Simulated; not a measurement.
The gradient vanishes at this geometry of MoH6 (point group D3h).

```xyz
7

Mo    -0.0001     0.0000     0.0000
H      1.3190     0.0000     1.0789
H     -0.6595     1.1424     1.0789
H     -0.6595    -1.1424     1.0789
H      1.3190     0.0000    -1.0789
H     -0.6595     1.1424    -1.0789
H     -0.6595    -1.1424    -1.0789
```
Charge 0, spin multiplicity 1.

Task: Is this stationary point a minimum or a saddle point for MP2/def2-TZVP with def2 ECPs, restricted, no frozen orbitals? Give the evidence from the Hessian.

Result: Saddle of order 5, 1352i, 506i, 506i, 274i cm⁻¹. Modes (cm⁻¹): 1352i, 506i, 506i, 274i, 274i, 737 (the lowest ones). The lowest imaginary mode moves all six H atoms equally. Stepping along it and relaxing lowers the energy by 222.6 kJ/mol: the bonds are kept, in a shape that is six-coordinate with largest angles of 118° and 118° (that point against this one: H–Mo 1.62/1.67 against 1.70 Å; sorted bond angles differing by up to 29°), and the point group is then C3v (minimum).
